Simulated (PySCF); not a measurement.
All values below come from PBE0-D4/def2-TZVP // PBE0-D4/def2-SVP in PySCF. Gas-phase values, no solvent. One relaxed conformer stands for a flexible species; it need not be the lowest. Delta-SCF ions had no search for a lower state. 

Reference species (SMILES): `[O](C)[In]([O]C)[O]C` (neutral, multiplicity 1).

| Quantity | Result |
|---|---|
| vertical ionisation energy (Delta-SCF) | 9.37 eV |
| LUMO | -1.98 eV |
| HOMO–LUMO gap | 5.65 eV |

Changed species: `[O](C)[In]([O]C)[N](C)C` (1 of 3 OCH3 replaced by N(CH3)2; the reference has 0 of 3 OCH3 replaced by N(CH3)2).

**Question.** Predict the effect on the vertical ionisation energy (Delta-SCF), LUMO and HOMO–LUMO gap.

**Answer.** the vertical ionisation energy (Delta-SCF) falls by 1.46 eV, to 7.91 eV; the LUMO rises by 0.49 eV, to -1.49 eV; the HOMO–LUMO gap decreases by 0.92 eV, to 4.73 eV.
